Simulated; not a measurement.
Results at the PBE0-D4/def2-TZVP geometry: ideal-gas entropy at 298 K and 1 bar (rigid rotor, harmonic PBE0-D4/def2-TZVP) 345 J/(mol·K); size of the dipole moment (ωB97M-V/def2-TZVPP) 1.61 D; HOMO–LUMO gap (ωB97M-V/def2-TZVPP) 12.03 eV.

Task: Which molecule gave them?
A. `N/C=C(\F)[SiH3]`
B. `C=C(F)N[SiH3]`
C. `C=C=C=S`
D. `C/C(F)=N/[SiH3]`

Result: D. The others give `C=C(F)N[SiH3]`: 335, 1.86, 10.38; `C=C=C=S`: 279, 2.19, 7.12; `N/C=C(\F)[SiH3]`: 334, 2.61, 10.49.

Wall times of runs on species here: PBE0-D4/def2-TZVP vibrational analysis (4 runs), 55 s to 2.8 min each. They ran on 2 to 4 threads of various Arm Neoverse and Intel Xeon processors (where recorded). Some shared hosts; development build.
